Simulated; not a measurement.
Reaction (ligand exchange at the Si–Se bond): `C[Se][SiH2]O` + `F[Si](S)(Cl)Cl` → `O[SiH2]S[Si](F)(Cl)Cl` + `C[SeH]`

Program: an electronic-structure code. Geometries: PBE0-D4/def2-TZVP. ΔE: electronic, gas phase. CBS: MP2 limit from def2 TZ/QZ plus the TZ coupled-cluster correction, frozen cores. This one scheme is used for every species. Functionals use def2-TZVPP. For Se outer-core shells are correlated without core-valence functions, which leaves a few kJ/mol of doubt a bond. Scalar relativity is left out up to krypton. Each species was taken in one conformer, which may not be the lowest.

`C[Se][SiH2]O`:

Cartesian coordinates in Å:
```
C 0.426 1.298 -1.161
Se -1.180 0.177 -1.150
Si -0.745 -0.874 0.793
O 0.652 -1.742 0.676
H 1.314 0.670 -1.158
H 0.423 1.969 -0.304
H 0.392 1.880 -2.081
H -1.921 -1.746 1.036
H -0.587 0.104 1.905
H 1.226 -1.735 1.443
```

`F[Si](S)(Cl)Cl`:

```xyz
6

F    -0.547   -0.562   -1.556
Si   -0.090   -0.417   -0.049
S     1.235    1.191    0.206
Cl    0.899   -2.099    0.479
Cl   -1.792   -0.215    1.031
H     0.295    2.102   -0.111
```

`O[SiH2]S[Si](F)(Cl)Cl`:

Z-matrix (Å, degrees):
```
Si
S 1 2.165
O 1 1.632 2 112.7
H 1 1.475 2 104.5 3 -116.1
H 1 1.482 2 107.4 3 123.8
Si 2 2.090 1 97.2 3 -76.0
H 3 0.960 1 117.3 2 63.4
F 6 1.595 2 109.4 1 40.3
Cl 6 2.021 2 109.9 1 158.9
Cl 6 2.026 2 114.1 1 -77.9
```

`C[SeH]`:

```xyz
6

C     0.184   -0.438   -0.269
Se   -0.704    1.288   -0.100
H     1.226   -0.363    0.031
H     0.131   -0.700   -1.325
H    -0.335   -1.194    0.315
H    -0.502    1.406    1.349
```

```csv
level,ΔE (kJ/mol)
r2SCAN-D4,-15.2
PBE0-D4,-14.6
ωB97X-V,-15.2
B2PLYP,-11.9
HF/def2-TZVPP,-9.9
MP2/def2-TZVPP,-14.2
HF/CBS(def2),-9.9
CCSD/CBS(def2),-11.0
```

(1) What does CCSD(T)/CBS give? (Best estimate.)

Largest T1 diagnostic among the species: 0.011.

Results:

(1) The program gave: -12.2 kJ/mol. The listed levels differ from it by -3.0, -2.4, -3.0, 0.3, 2.3, -2.0, 2.3, 1.2 kJ/mol.

In def2-TZVPP, CCSD(T) changes the Hartree–Fock value by −3.9 kJ/mol (the triples alone add −1.2 kJ/mol) and MP2 changes it by −4.3 kJ/mol. The D4 term adds −5.7 kJ/mol with B3LYP and −3.4 kJ/mol with PBE0; it sums over pairs of atoms, weighted by their polarisabilities, and B3LYP, whose exchange is more repulsive, gets the larger term.

B3LYP here is the variant with VWN-RPA as its local correlation; programs differ in this.

CCSD(T)/CBS has its own doubt, a few kJ/mol and more with outer-core shells, so smaller differences from it don't rank the levels.

Wall times of runs on species here (6 to 10 atoms): PBE0-D4/def2-TZVPP single point (4 runs), 1.5 to 10 s each on 2 to 4 threads, plus one NVIDIA H100 GPU for one of the runs; wB97X-V/def2-TZVPP single point (4 runs), 5 to 17 s each on 2 to 4 threads, plus one NVIDIA H100 GPU for one of the runs; CCSD(T)/def2-TZVPP single point (4 runs), 11 s to 2 min each on 2 to 4 threads, plus one NVIDIA H100 GPU for 2 of the runs; PBE0-D4/def2-TZVP relaxation (4 runs), 9.5 s to 1.9 min each on 2 to 4 threads, plus one NVIDIA H100 GPU for one of the runs. They ran on AMD EPYC 7R13 or Arm Neoverse V2 (where recorded). Some hosts and some GPUs were shared, so the times are rough. The program was a development build.
